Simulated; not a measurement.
Gas-phase electronic energies from the program, PBE0-D4/def2-TZVP geometries. CBS: MP2 limit from def2 TZ/QZ plus the TZ coupled-cluster correction, frozen cores. This one scheme is used for every species. Functionals use def2-TZVPP. For As outer-core shells are correlated without core-valence functions, which leaves a few kJ/mol of doubt a bond. Scalar relativity is left out up to krypton. Each species was taken in one conformer, which may not be the lowest.

`B[AsH]CO` + `BC` → `CBCO` + `B[AsH2]`  (formal exchange of groups at a C–As bond)

CCSD(T)/CBS gives -0.41 eV.

Problem. Another level gave -0.47 eV. Which?
A. SCS-MP2/def2-TZVPP
B. CCSD(T)/def2-TZVPP
C. B97M-V/def2-TZVPP
D. revPBE/def2-TZVPP

Solution. D. revPBE -0.47, B97M-V -0.52, CCSD(T)/def2-TZVPP -0.39, SCS-MP2/def2-TZVPP -0.34 eV.

Problem. What do rigid-rotor, harmonic-oscillator terms from PBE0-D4/def2-TZVP frequencies (298.15 K, 1 bar) make of the CCSD(T)/CBS value? (Best estimate.)

Solution. The program gave: ΔZPE = -0.03 eV, ΔH = -0.44 eV, ΔS = 9 J/(mol·K), ΔG = -0.46 eV.

Largest T1 diagnostic among the species: 0.014.

Leaving LDA and LC-ωPBE aside and taking each functional with its dispersion term where it has one, the values, not all of them listed here, spread over 0.10 eV, from B97M-V to BLYP-D4. LDA lies −0.10 eV from PBE without D4. The D4 term adds +0.04 eV with B3LYP and +0.02 eV with PBE0; it sums over pairs of atoms, weighted by their polarisabilities, and B3LYP, whose exchange is more repulsive, gets the larger term.

B3LYP here is the variant with VWN-RPA as its local correlation; programs differ in this.

CCSD(T)/CBS has its own doubt, a few kJ/mol and more with outer-core shells, so smaller differences from it don't rank the levels.

Wall-clock times of runs on species here (6 to 11 atoms): LC-wPBE/def2-TZVPP single point (4 runs), 1.4 to 2.9 s each; PBE0-D4/def2-TZVPP single point (4 runs), 1.3 to 3.1 s each; BLYP-D4/def2-TZVPP single point (4 runs), 1.4 to 2.4 s each; PBE0-D4/def2-TZVP relaxation (4 runs), 8.5 to 55 s each; CCSD(T)/def2-TZVPP single point (4 runs), 7 s to 2.1 min each; PBE0-D4/def2-TZVP vibrational analysis (4 runs), 31 s to 2 min each. They ran on 2 to 4 threads of Arm Neoverse V2 (where recorded). Some hosts were shared, and the program was a development build.
